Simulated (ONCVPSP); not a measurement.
## LDA (Perdew-Zunger) ONCV dataset for B, scalar-relativistic all-electron reference.

ONCVPSP 4.0.1 was run on this input:

```
# ATOM AND REFERENCE CONFIGURATION
# atsym  z   nc   nv     iexc    psfile
  B 5.00    1    1        3      upf
#
#   n    l    f
    1    0    2.00
    2    0    1.50
#
# PSEUDOPOTENTIAL AND OPTIMIZATION
# lmax
    1
#
#   l,   rc,      ep,       ncon, nbas, qcut
    0    0.95    0.00    3    6    6.20
    1    0.70    0.36    4    8   13.90
#
# LOCAL POTENTIAL
# lloc, lpopt,  rc(5),   dvloc0
    4    5    0.55    0.00
#
# VANDERBILT-KLEINMAN-BYLANDER PROJECTORs
# l, nproj, debl
    0    2    1.70
    1    2    2.70
#
# MODEL CORE CHARGE
# icmod, fcfact, rcfact
    0    0.00    0.00
#
# LOG DERIVATIVE ANALYSIS
# epsh1, epsh2, depsh
   -2.00    5.00    0.02
#
# OUTPUT GRID
# rlmax, drl
    6.00    0.01
#
# TEST CONFIGURATIONS
# ncnf
    4
# nvcnf
#   n    l    f
    2
    2    0    2.00
    2    1    1.00
#
    1
    2    0    2.00
#
    1
    2    0    1.00
#
    2
    2    0    2.00
    2    1    0.50
#
```

Command:

```bash
oncvpsp.x < B.dat > B.out
```

The program printed (shortened: citation, most of the input echo, consistency checks and plot data are left out):

```
ONCVPSP  (Optimized Norm-Conservinng Vanderbilt PSeudopotential)
scalar-relativistic version 4.0.1

#   n    l    f        energy (Ha)
    1    0    2.00    -7.3518828E+00
    2    0    1.50    -9.2855029E-01

Reference configufation results
  iterations    25
  all-electron total energy (Ha)   -2.36345287D+01

Begin loop to  construct optimized pseudo wave functions
and semi-local pseudopoentials for all angular momenta

   Wellstate for l =  0  n =  3
     eigenvalue =   0.7714
     asymptotic potential =   1.2714
     half-point radius =  2.1382

Calculating optimized projector #   1

 for l=   0

    Fraction of norm inside rc  0.110207
    Optimizing pswf for qcut=   6.22 a_B^-1,  ecut=  19.32 Ha
    Residual kinetic energy error=  8.53D-04 Ha

    Energy error per electron        Cutoff
         Ha          eV             Ha
         0.01000     0.27211        7.80
         0.00100     0.02721       14.53
         0.00010     0.00272      146.45

Calculating optimized projector #   2

 for l=   0

    Fraction of norm inside rc  0.059637
    Optimizing pswf for qcut=   6.22 a_B^-1,  ecut=  19.32 Ha
    Residual kinetic energy error=  8.44D-03 Ha

    Energy error per electron        Cutoff
         Ha          eV             Ha
         0.01000     0.27211       17.43
         0.00100     0.02721       82.00
         0.00010     0.00272      174.07
         0.00001     0.00027      201.67

   Wellstate for l =  1  n =  3
     eigenvalue =   0.3600
     asymptotic potential =   0.8600
     half-point radius =  2.8215

   Wellstate for l =  1  n =  4
     eigenvalue =   3.0600
     asymptotic potential =   3.5600
     half-point radius =  2.2576

Calculating optimized projector #   1

 for l=   1

    Fraction of norm inside rc  0.047198
    Optimizing pswf for qcut=  13.87 a_B^-1,  ecut=  96.26 Ha
    Residual kinetic energy error=  6.68D-06 Ha

    Energy error per electron        Cutoff
         Ha          eV             Ha
         0.01000     0.27211       23.72
         0.00100     0.02721       48.31
         0.00010     0.00272       71.86
         0.00001     0.00027       91.87

Calculating optimized projector #   2

 for l=   1

    Fraction of norm inside rc  0.047147
    Optimizing pswf for qcut=  13.87 a_B^-1,  ecut=  96.26 Ha
    Residual kinetic energy error=  1.42D-05 Ha

    Energy error per electron        Cutoff
         Ha          eV             Ha
         0.01000     0.27211       30.65
         0.00100     0.02721       56.00
         0.00010     0.00272       79.33
         0.00001     0.00027       99.26

Construct Vanderbilt / Kleinmman-Bylander projectors

B matrix Hermiticity error, ll=   0
   1   2    4.3637E-05

  Orthonormal projector coefficients -2.1163E+01  4.5026E+00

B matrix Hermiticity error, ll=   1
   1   2    4.5024E-05

  Orthonormal projector coefficients -6.1179E+00 -1.5591E+00

Pseudoatom total energy   -1.871933

Diagnostic tests using Vanderbilt-Kleinman-Bylander pseudopotentials
  1 or more projectors used as specified by nproj input data

   l    rcore       rmatch      e in        delta e   norm test  slope test

   0   0.9502639   0.9791160  -0.9285503  -0.0000815   0.9998880   1.0002000
   0   0.9502639   0.9791160   0.7714497  -0.0002839   1.0000380   1.0000380

   1   0.7004018   0.7216675   0.3600000  -0.0000153   1.0001458   1.0001458
   1   0.7004018   0.7216675   3.0600000  -0.0000080   1.0002169   1.0002169

 Testing for bound ghosts
   n   l    E NL Schr. Eq   E Basis Diag.   E Cutoff

       0                       -6.351721    205.05  WARNING - GHOST(-)
   1   0       -0.928632       -0.780845    205.05

   2   1       -0.710175       -0.210154    612.48

 Testing for highly-localized positive-energy ghosts
       l    <radius>/rc     E Basis Diag.   E Cutoff

Test configuration 0

   n   l     f        eae           eps        diff
   1   0  2.0000   -7.35188285
   2   0  1.5000   -0.92855029   -0.92863175   -8.15D-05

    Total energies and differences
      AE_ref= -2.36345287D+01  AE_tst= -2.36345287D+01  dif=  0.00D+00
      PS_ref= -1.87193258D+00  PS_tst= -1.87193258D+00  dif= -6.66D-16
      PSP excitation error=  6.66D-16

Test configuration 1

   n   l     f        eae           eps        diff
   1   0  2.0000   -6.56579115
   2   0  2.0000   -0.34507033   -0.34551492   -4.45D-04
   2   1  1.0000   -0.13672133   -0.13757435   -8.53D-04

    Total energies and differences
      AE_ref= -2.36345287D+01  AE_tst= -2.43506045D+01  dif= -7.16D-01
      PS_ref= -1.87193258D+00  PS_tst= -2.58981115D+00  dif= -7.18D-01
      PSP excitation error=  1.80D-03

Test configuration 2

   n   l     f        eae           eps        diff
   1   0  2.0000   -7.04556414
   2   0  2.0000   -0.71357169   -0.71477235   -1.20D-03

    Total energies and differences
      AE_ref= -2.36345287D+01  AE_tst= -2.40446088D+01  dif= -4.10D-01
      PS_ref= -1.87193258D+00  PS_tst= -2.28238932D+00  dif= -4.10D-01
      PSP excitation error=  3.77D-04

Test configuration 3

   n   l     f        eae           eps        diff
   1   0  2.0000   -7.68505884
   2   0  1.0000   -1.15174381   -1.14891805    2.83D-03

    Total energies and differences
      AE_ref= -2.36345287D+01  AE_tst= -2.31146778D+01  dif=  5.20D-01
      PS_ref= -1.87193258D+00  PS_tst= -1.35266046D+00  dif=  5.19D-01
      PSP excitation error=  5.79D-04

Test configuration 4

   n   l     f        eae           eps        diff
   1   0  2.0000   -6.78096745
   2   0  2.0000   -0.51665396   -0.51777410   -1.12D-03
   2   1  0.5000   -0.30117745   -0.30274506   -1.57D-03

    Total energies and differences
      AE_ref= -2.36345287D+01  AE_tst= -2.42424553D+01  dif= -6.08D-01
      PS_ref= -1.87193258D+00  PS_tst= -2.48104010D+00  dif= -6.09D-01
      PSP excitation error=  1.18D-03
```

Note: ghosts flagged at negative energy: s at -172.8 eV; no localised positive-energy state flagged. A true bound ghost makes a file unfit for plane-wave use.

The run took about 2.2 s on one core of a shared server CPU.
